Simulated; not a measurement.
U IV, 89 electrons, occupied as [Rn] 5f3.

Calculated with a radial shooting solver on a logarithmic mesh with Libxc functionals: scalar-relativistic Kohn-Sham, PBE, spin-unpolarised, spherical densities, finite nucleus; Fermi nuclear charge, rms radius 5.8571 fm.

Energy parts (eV):
part                       energy
total                  -760831.43
kinetic                 893496.18
electron-nucleus      -1922745.60
Hartree                 281235.27
exchange-correlation    -12817.28

Orbitals (lengths in bohr, moments of r in powers of bohr; r(max) is where P^2 peaks):
[
 {"orbital": "1s", "occ.": "2", "eigenvalue (eV)": "-115942.5", "<1/r>": "122.5", "r(max)": "0.008131", "<r^2>": "0.0002620", "<r^4>": "1.961e-07"},
 {"orbital": "2s", "occ.": "2", "eigenvalue (eV)": "-21699.92", "<1/r>": "28.89", "r(max)": "0.04832", "<r^2>": "0.003913", "<r^4>": "0.00002685"},
 {"orbital": "2p", "occ.": "6", "eigenvalue (eV)": "-18046.38", "<1/r>": "24.15", "r(max)": "0.04127", "<r^2>": "0.003496", "<r^4>": "0.00002441"},
 {"orbital": "3s", "occ.": "2", "eigenvalue (eV)": "-5496.303", "<1/r>": "10.65", "r(max)": "0.1367", "<r^2>": "0.02506", "<r^4>": "0.0009469"},
 {"orbital": "3p", "occ.": "6", "eigenvalue (eV)": "-4481.345", "<1/r>": "9.319", "r(max)": "0.1395", "<r^2>": "0.02685", "<r^4>": "0.001128"},
 {"orbital": "3d", "occ.": "10", "eigenvalue (eV)": "-3597.283", "<1/r>": "8.647", "r(max)": "0.1140", "<r^2>": "0.02236", "<r^4>": "0.0008712"},
 {"orbital": "4s", "occ.": "2", "eigenvalue (eV)": "-1417.481", "<1/r>": "4.649", "r(max)": "0.3045", "<r^2>": "0.1157", "<r^4>": "0.01915"},
 {"orbital": "4p", "occ.": "6", "eigenvalue (eV)": "-1085.700", "<1/r>": "4.093", "r(max)": "0.3254", "<r^2>": "0.1350", "<r^4>": "0.02658"},
 {"orbital": "4d", "occ.": "10", "eigenvalue (eV)": "-750.6443", "<1/r>": "3.697", "r(max)": "0.3285", "<r^2>": "0.1474", "<r^4>": "0.03345"},
 {"orbital": "4f", "occ.": "14", "eigenvalue (eV)": "-395.5016", "<1/r>": "3.353", "r(max)": "0.2855", "<r^2>": "0.1472", "<r^4>": "0.03872"},
 {"orbital": "5s", "occ.": "2", "eigenvalue (eV)": "-332.4000", "<1/r>": "2.095", "r(max)": "0.6334", "<r^2>": "0.4976", "<r^4>": "0.3470"},
 {"orbital": "5p", "occ.": "6", "eigenvalue (eV)": "-229.8748", "<1/r>": "1.808", "r(max)": "0.7037", "<r^2>": "0.6332", "<r^4>": "0.5726"},
 {"orbital": "5d", "occ.": "10", "eigenvalue (eV)": "-121.6378", "<1/r>": "1.497", "r(max)": "0.7963", "<r^2>": "0.8858", "<r^4>": "1.188"},
 {"orbital": "6s", "occ.": "2", "eigenvalue (eV)": "-70.3748", "<1/r>": "0.8973", "r(max)": "1.349", "<r^2>": "2.397", "<r^4>": "8.173"},
 {"orbital": "6p", "occ.": "6", "eigenvalue (eV)": "-45.5166", "<1/r>": "0.7224", "r(max)": "1.606", "<r^2>": "3.556", "<r^4>": "18.42"},
 {"orbital": "5f", "occ.": "3", "eigenvalue (eV)": "-25.7257", "<1/r>": "0.9380", "r(max)": "1.058", "<r^2>": "2.415", "<r^4>": "11.73"}
]

The highest occupied level is 5f at -25.726 eV. Summed over all electrons, <r^2> = 52.07 bohr^2, which gives a Langevin (diamagnetic) susceptibility term of -41.2 x 10^-6 cm^3/mol. The electron density at the nucleus is 6.766e+06 e/bohr^3 (large components only).

The calculation behind this took 0.12 s on one thread (processor not recorded).
